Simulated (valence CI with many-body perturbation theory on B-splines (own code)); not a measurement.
# E1 transitions of Lv CX

Computed by relativistic CI+MBPT: five valence electrons over a frozen Dirac-Fock core [He], radial functions for each j: 11 s, 11 p, 10 d, 8 f, 5 g, 2 h, with the one-electron correlation potential Σ1, the two-electron term Σ2, the three-electron term Σ3, Breit, model QED; selected CI, second order for the rest, scaled by the run's own slope (own B-spline code, finite nucleus).

The last digits are not significant, and no measured levels were compared; by estimate large intervals hold to a few tenths of a per cent, small ones and those within an open d or f shell to about a per cent. Among the levels kept, up to 5200 cm⁻¹ of a level comes from second order outside the variational space, and about a tenth of that is noise between levels of different J, which matters for small intervals. The start configuration was taken from a lighter ion of the sequence.

Lines 151 to 200 of 600 in falling wavelength, among levels below 324980 × 10³ cm⁻¹, chosen from the strongest by gf and those to the six lowest levels. Wavelengths and rates use the calculated energies. Electric multipoles are in the length gauge, E1 and E2 with the static RPA response of the core. Weak lines are less certain than strong ones. Lines between different terms over intervals too small for the method are left out, as are lines whose strength nearly cancels. The highest levels of a list are the least certain.

Levels are named by their leading jj configuration (3d3/2^4 stands for four electrons in 3d with j = 3/2), which in mixed levels can hold well under half, so a name can repeat and another be missing. Letters in brackets count levels of one name in rising energy.

```
λ vac (nm)                               Upper                               Lower   A (s⁻¹)  S (a.u.) with core polarisation  S without
     1.294  (2s 2p1/2^2 2p3/2 3d5/2) J=5/2 [a]      (2s 2p1/2^2 2p3/2 3p3/2) J=7/2  8.47e+10                         5.43e-04   5.43e-04
     1.289  (2s 2p1/2^2 2p3/2 3d5/2) J=7/2 [a]      (2s 2p1/2^2 2p3/2 3p3/2) J=7/2  6.42e+11                         5.43e-03   5.43e-03
     1.277  (2s^2 2p1/2 2p3/2 3d5/2) J=5/2 [b]      (2s^2 2p1/2 2p3/2 3p3/2) J=7/2  4.53e+10                         2.79e-04   2.79e-04
     1.275  (2s^2 2p1/2 2p3/2 3d5/2) J=5/2 [b]  (2s^2 2p1/2 2p3/2 3p3/2) J=5/2 [a]  4.88e+11                         2.99e-03   2.99e-03
     1.274  (2s^2 2p1/2 2p3/2 3d5/2) J=7/2 [b]      (2s^2 2p1/2 2p3/2 3p3/2) J=7/2  5.87e+11                         4.79e-03   4.79e-03
     1.256      (2s 2p1/2^2 2p3/2 3d5/2) J=1/2  (2s 2p1/2^2 2p3/2 3p3/2) J=3/2 [a]  6.18e+11                         1.21e-03   1.21e-03
     1.255          (2s^2 2p1/2^2 7p1/2) J=1/2          (2s^2 2p1/2^2 6d3/2) J=3/2  2.72e+13                         5.31e-02   5.31e-02
     1.250             (2s^2 2p1/2^2 7s) J=1/2          (2s^2 2p1/2^2 6p3/2) J=3/2  3.77e+13                         7.27e-02   7.27e-02
     1.241  (2s^2 2p1/2 2p3/2 3d5/2) J=3/2 [b]  (2s^2 2p1/2 2p3/2 3p3/2) J=3/2 [a]  1.31e+12                         4.94e-03   4.94e-03
     1.241  (2s^2 2p1/2 2p3/2 3d5/2) J=3/2 [b]  (2s^2 2p1/2 2p3/2 3p3/2) J=1/2 [a]  2.17e+11                         8.18e-04   8.18e-04
     1.237      (2s^2 2p1/2 2p3/2 3d5/2) J=1/2  (2s^2 2p1/2 2p3/2 3p3/2) J=3/2 [a]  4.73e+11                         8.82e-04   8.82e-04
     1.236      (2s^2 2p1/2 2p3/2 3d5/2) J=1/2  (2s^2 2p1/2 2p3/2 3p3/2) J=1/2 [a]  8.81e+11                         1.64e-03   1.64e-03
     1.154  (2s 2p1/2^2 2p3/2 3d5/2) J=3/2 [b]  (2s 2p1/2^2 2p3/2 3p3/2) J=1/2 [a]  1.76e+11                         5.35e-04   5.35e-04
     1.147  (2s 2p1/2^2 2p3/2 3d5/2) J=5/2 [b]  (2s 2p1/2^2 2p3/2 3p3/2) J=5/2 [a]  4.84e+10                         2.16e-04   2.16e-04
     1.104  (2s 2p1/2^2 2p3/2 3d5/2) J=3/2 [b]  (2s 2p1/2^2 2p3/2 3p3/2) J=3/2 [a]  1.07e+11                         2.84e-04   2.84e-04
    0.8496             (2s^2 2p1/2^2 7s) J=1/2          (2s^2 2p1/2^2 6p1/2) J=1/2  9.04e+12                         5.47e-03   5.47e-03
    0.8336          (2s^2 2p1/2^2 7p1/2) J=1/2             (2s^2 2p1/2^2 6s) J=1/2  1.96e+13                         1.12e-02   1.12e-02
    0.7538  (2s 2p1/2^2 2p3/2 3p3/2) J=1/2 [a]          (2s^2 2p1/2^2 5p3/2) J=3/2  3.08e+11                         1.30e-04   1.30e-04
    0.7455          (2s^2 2p1/2^2 6p1/2) J=1/2          (2s^2 2p1/2^2 5d3/2) J=3/2  5.58e+13                         2.28e-02   2.28e-02
    0.7420             (2s^2 2p1/2^2 6s) J=1/2          (2s^2 2p1/2^2 5p3/2) J=3/2  8.39e+13                         3.38e-02   3.38e-02
    0.7241          (2s^2 2p1/2^2 4d3/2) J=3/2          (2s^2 2p1/2^2 4p1/2) J=1/2  5.10e+13                         3.82e-02   3.82e-02
    0.7219          (2s^2 2p1/2^2 4p3/2) J=3/2             (2s^2 2p1/2^2 4s) J=1/2  5.63e+13                         4.18e-02   4.18e-02
    0.6491  (2s 2p1/2^2 2p3/2 3d3/2) J=5/2 [b]          (2s^2 2p1/2^2 5d3/2) J=3/2  3.06e+11                         2.48e-04   2.48e-04
    0.6327          (2s^2 2p1/2^2 6p3/2) J=3/2          (2s^2 2p1/2^2 5d5/2) J=5/2  2.28e+13                         1.14e-02   1.14e-02
    0.6315          (2s^2 2p1/2^2 6d3/2) J=3/2          (2s^2 2p1/2^2 5f5/2) J=5/2  1.08e+13                         5.37e-03   5.37e-03
    0.6241          (2s^2 2p1/2^2 6d5/2) J=5/2          (2s^2 2p1/2^2 5f7/2) J=7/2  7.70e+12                         5.54e-03   5.54e-03
    0.6227          (2s^2 2p1/2^2 6f7/2) J=7/2          (2s^2 2p1/2^2 5g9/2) J=9/2  2.03e+12                         1.94e-03   1.94e-03
    0.6224          (2s^2 2p1/2^2 6f5/2) J=5/2          (2s^2 2p1/2^2 5g7/2) J=7/2  2.38e+12                         1.70e-03   1.70e-03
    0.6145          (2s^2 2p1/2^2 6h9/2) J=9/2          (2s^2 2p1/2^2 5g9/2) J=9/2  5.25e+12                         6.01e-03   6.01e-03
    0.6094        (2s^2 2p1/2^2 6h11/2) J=11/2          (2s^2 2p1/2^2 5g9/2) J=9/2  2.41e+14                         3.22e-01   3.22e-01
    0.6086          (2s^2 2p1/2^2 6g7/2) J=7/2          (2s^2 2p1/2^2 5f7/2) J=7/2  5.82e+12                         5.18e-03   5.18e-03
    0.6014          (2s^2 2p1/2^2 6h9/2) J=9/2          (2s^2 2p1/2^2 5g7/2) J=7/2  2.40e+14                         2.57e-01   2.57e-01
    0.6012          (2s^2 2p1/2^2 6d5/2) J=5/2          (2s^2 2p1/2^2 5f5/2) J=5/2  3.00e+11                         1.93e-04   1.93e-04
    0.6011          (2s^2 2p1/2^2 6g9/2) J=9/2          (2s^2 2p1/2^2 5f7/2) J=7/2  1.62e+14                         1.74e-01   1.74e-01
    0.5963          (2s^2 2p1/2^2 6f5/2) J=5/2          (2s^2 2p1/2^2 5d5/2) J=5/2  7.34e+12                         4.61e-03   4.61e-03
    0.5868          (2s^2 2p1/2^2 6g7/2) J=7/2          (2s^2 2p1/2^2 5f5/2) J=5/2  1.59e+14                         1.27e-01   1.27e-01
    0.5842          (2s^2 2p1/2^2 6f7/2) J=7/2          (2s^2 2p1/2^2 5d5/2) J=5/2  1.04e+14                         8.18e-02   8.18e-02
    0.5819          (2s^2 2p1/2^2 6p3/2) J=3/2          (2s^2 2p1/2^2 5d3/2) J=3/2  1.70e+12                         6.60e-04   6.60e-04
    0.5712          (2s^2 2p1/2^2 6d3/2) J=3/2          (2s^2 2p1/2^2 5p3/2) J=3/2  1.21e+13                         4.45e-03   4.45e-03
    0.5509          (2s^2 2p1/2^2 6f5/2) J=5/2          (2s^2 2p1/2^2 5d3/2) J=3/2  9.38e+13                         4.64e-02   4.64e-02
    0.5463          (2s^2 2p1/2^2 6d5/2) J=5/2          (2s^2 2p1/2^2 5p3/2) J=3/2  5.61e+13                         2.71e-02   2.71e-02
    0.4968             (2s^2 2p1/2^2 6s) J=1/2          (2s^2 2p1/2^2 5p1/2) J=1/2  1.99e+13                         2.41e-03   2.41e-03
    0.4873          (2s^2 2p1/2^2 6p1/2) J=1/2             (2s^2 2p1/2^2 5s) J=1/2  5.18e+13                         5.92e-03   5.92e-03
    0.4140          (2s^2 2p1/2^2 6d3/2) J=3/2          (2s^2 2p1/2^2 5p1/2) J=1/2  1.00e+13                         1.41e-03   1.41e-03
    0.4117          (2s^2 2p1/2^2 6p3/2) J=3/2             (2s^2 2p1/2^2 5s) J=1/2  1.69e+12                         2.33e-04   2.33e-04
    0.3986          (2s^2 2p1/2^2 5p1/2) J=1/2          (2s^2 2p1/2^2 4d3/2) J=3/2  1.23e+14                         7.67e-03   7.67e-03
    0.3957          (2s^2 2p1/2^2 7p1/2) J=1/2          (2s^2 2p1/2^2 5d3/2) J=3/2  2.69e+13                         1.64e-03   1.64e-03
    0.3950             (2s^2 2p1/2^2 5s) J=1/2          (2s^2 2p1/2^2 4p3/2) J=3/2  2.19e+14                         1.33e-02   1.33e-02
    0.3939             (2s^2 2p1/2^2 7s) J=1/2          (2s^2 2p1/2^2 5p3/2) J=3/2  4.16e+13                         2.51e-03   2.51e-03
    0.3437          (2s^2 2p1/2^2 5p3/2) J=3/2          (2s^2 2p1/2^2 4d5/2) J=5/2  4.67e+13                         3.74e-03   3.74e-03
```

The calculation behind this took 72 s on one thread of Arm Neoverse V1. The host was shared with other jobs.
